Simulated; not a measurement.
Calculated with an electronic-structure code (gas phase, PBE0-D4/def2-TZVP geometries, no zero-point term in ΔE). CCSD(T)/CBS adds triple-zeta CCSD(T) − MP2 to the extrapolated MP2 energy (def2 sets, frozen cores). def2 core potentials past Kr. For In outer-core shells are correlated without core-valence functions, which leaves a few kJ/mol of doubt a bond. Each species was taken in one conformer, which may not be the lowest. Close contacts that the SMILES don't draw, and that count in the energies: In···O 2.48 Å in `OC[CH2][InH2]`.

Reaction (redistribution): `OCCBF` + `[SiH3][N]([SiH3])[InH2]` → `FBN([SiH3])[SiH3]` + `OC[CH2][InH2]`

`OCCBF`:

Z-matrix (Å, degrees):
```
C
C 1 1.522
O 1 1.412 2 112.6
H 1 1.099 2 110.0 3 124.2
H 1 1.092 2 110.4 3 -118.0
B 2 1.555 1 116.6 3 -60.8
H 2 1.100 1 109.9 3 61.4
H 2 1.100 1 110.7 3 175.7
H 3 0.961 1 108.0 2 70.6
F 6 1.333 2 120.0 1 1.2
H 6 1.200 2 124.0 1 -178.7
```

`[SiH3][N]([SiH3])[InH2]`:

Cartesian coordinates in Å:
```
Si 0.951 1.052 -0.914
N -0.026 0.026 0.072
Si -0.434 -1.558 -0.482
In -0.705 0.689 1.903
H 1.177 2.344 -0.210
H 2.277 0.434 -1.206
H 0.302 1.337 -2.226
H 0.783 -2.383 -0.730
H -1.203 -1.515 -1.759
H -1.266 -2.241 0.545
H -0.193 2.274 2.282
H -1.663 -0.460 2.727
```

`FBN([SiH3])[SiH3]`:

Cartesian coordinates in Å:
```
F -2.386 0.963 -0.194
B -1.167 0.935 -0.746
N -0.168 0.153 -0.134
Si 1.451 0.061 -0.789
Si -0.560 -0.750 1.324
H -0.986 1.579 -1.738
H 1.785 -1.349 -1.117
H 2.432 0.552 0.212
H 1.513 0.896 -2.012
H -0.973 0.162 2.417
H 0.687 -1.459 1.716
H -1.629 -1.742 1.061
```

`OC[CH2][InH2]`:

Cartesian coordinates in Å:
```
O 0.062 1.298 0.615
C 0.814 0.676 -0.472
C 0.450 -0.785 -0.576
In -1.453 -0.663 0.511
H 0.595 1.279 1.414
H 1.878 0.872 -0.304
H 0.511 1.225 -1.365
H 1.158 -1.433 -0.056
H 0.366 -1.118 -1.610
H -2.875 -0.125 -0.307
H -1.506 -1.226 2.149
```

| level | ΔE (eV) |
| --- | --- |
| CCSD(T)/def2-TZVPP | -0.73 |
| SCS-MP2/def2-QZVPP | -0.71 |

Problem. What does CCSD(T)/CBS give? (Estimate.)

Solution. The calculation gave: -0.72 eV. The listed levels differ from it by -0.01, 0.01 eV.

Largest T1 diagnostic among the species: 0.015.

In def2-TZVPP, CCSD(T) changes the Hartree–Fock value by −0.06 eV (the triples alone add −0.01 eV) and MP2 changes it by −0.07 eV.

CCSD(T)/CBS has its own doubt, a few kJ/mol and more with outer-core shells, so smaller differences from it don't rank the levels.

Wall times of runs on species here (11 to 12 atoms): PBE0-D4/def2-TZVPP single point (4 runs), 1.9 to 4.6 s each; MP2/def2-QZVPP single point (4 runs), 18 to 30 s each; PBE0-D4/def2-TZVP relaxation (4 runs), 25 to 44 s each; PBE0-D4/def2-TZVP vibrational analysis (3 runs), 2.3 to 3.5 min each; CCSD(T)/def2-TZVPP single point (4 runs), 69 s to 4.7 min each. They ran on 4 threads of various Arm Neoverse and Intel Xeon processors (where recorded). Some hosts were shared, so the times are rough. The program was a development build.
